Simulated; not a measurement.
Pm IV, configuration [Xe] 4f4.

All-electron calculation, Dirac Kohn-Sham, BLYP, spin-unpolarised, spherical densities, finite nucleus; open shells are shared between the two j in proportion to 2j + 1; Fermi nuclear charge, rms radius 4.962 fm. Program: a radial shooting solver on a logarithmic mesh with Libxc functionals.

Energy parts (hartree):
total: -10025.8540
kinetic: 10840.7361
electron-nucleus: -24464.2363
Hartree: 3827.1451
exchange-correlation: -229.4989

Orbitals (lengths in bohr, moments of r in powers of bohr; r(90%) holds 90 % of the orbital's charge):
orbital     occ.  eigenvalue (hartree)  r(90%)      <r>
1s1/2          2             -1654.104  0.0419  0.02318
2s1/2          2             -269.7738   0.153  0.09846
2p1/2          2             -255.5574   0.136  0.08244
2p3/2          4             -234.9631   0.144  0.08896
3s1/2          2             -59.73270   0.382   0.2602
3p1/2          2             -53.63331   0.375   0.2498
3p3/2          4             -49.49363   0.393   0.2624
3d3/2          4             -38.88173   0.366   0.2339
3d5/2          6             -37.98468   0.371   0.2379
4s1/2          2             -12.78169   0.851   0.5920
4p1/2          2             -10.45892   0.883   0.6069
4p3/2          4              -9.54963   0.924   0.6352
4d3/2          4              -5.72486    1.02   0.6792
4d5/2          6              -5.56245    1.04   0.6892
5s1/2          2              -2.53537    2.02    1.406
5p1/2          2              -1.88782    2.27    1.562
5p3/2          4              -1.75328    2.38    1.641
4f5/2    1.71429              -1.16666    1.59   0.9330
4f7/2    2.28571              -1.14717    1.61   0.9430
5d3/2          0              -0.89953    3.36    2.246
5d5/2          0              -0.88595    3.41    2.279
6s1/2          0              -0.80728    4.56    3.240

The highest occupied level is 4f7/2 at -31.216 eV. Summed over all electrons, <r^2> = 36.91 bohr^2, which gives a Langevin (diamagnetic) susceptibility term of -29.2 x 10^-6 cm^3/mol. The density falls to 0.001 e/bohr^3 at r = 3.36 bohr.

Timing: the run behind this took 0.14 s (wall time) on one thread (processor not recorded).
